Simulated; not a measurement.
Reaction (ligand exchange at a Ge–C bond): `[CH3][GeH2][C](=O)O` + `BO` → `B[O][GeH2][CH3]` + `O=CO`

Program: an electronic-structure code. Geometries: PBE0-D4/def2-TZVP. ΔE: electronic, gas phase. CBS: MP2 limit from def2 TZ/QZ plus the TZ coupled-cluster correction, frozen cores. This one scheme is used for every species. Functionals use def2-TZVPP. B3LYP here is the variant with VWN-RPA as its local correlation; programs differ in this. For Ge outer-core shells are correlated without core-valence functions, which leaves a few kJ/mol of doubt a bond. Scalar relativity is left out up to krypton. One conformer a species, not always the lowest.

```tsv
level	ΔE (kcal/mol)
B3LYP-D4	-11.3
ωB97X-V	-11.5
HF/def2-QZVPP	-16.2
MP2/CBS(def2)	-11.5
```

**Question.** What does CCSD(T)/CBS give? (Best estimate.)

**Answer.** The program gave: -11.1 kcal/mol. The listed levels differ from it by -0.2, -0.4, -5.1, -0.4 kcal/mol.

Largest T1 diagnostic among the species: 0.016.

From PBE to PBE0 (25 % exact exchange), in def2-TZVPP and without D4, ΔE moves by −1.2 kcal/mol. In def2-TZVPP, CCSD(T) changes the Hartree–Fock value by +4.3 kcal/mol (the triples alone add +0.5 kcal/mol) and MP2 changes it by +4.0 kcal/mol.

CCSD(T)/CBS has its own doubt, a few kJ/mol and more with outer-core shells, so smaller differences from it don't rank the levels.

Wall-clock times of runs on species here (5 to 11 atoms): PBE0-D4/def2-TZVPP single point (4 runs), 0.65 to 4 s each on 2 to 4 threads; CCSD(T)/def2-QZVPP single point (2 runs), 37 s to 8 min each on 2 threads. They ran on AMD EPYC or Arm Neoverse V1 (where recorded). Some hosts were shared, so the times are rough. The program was a development build.
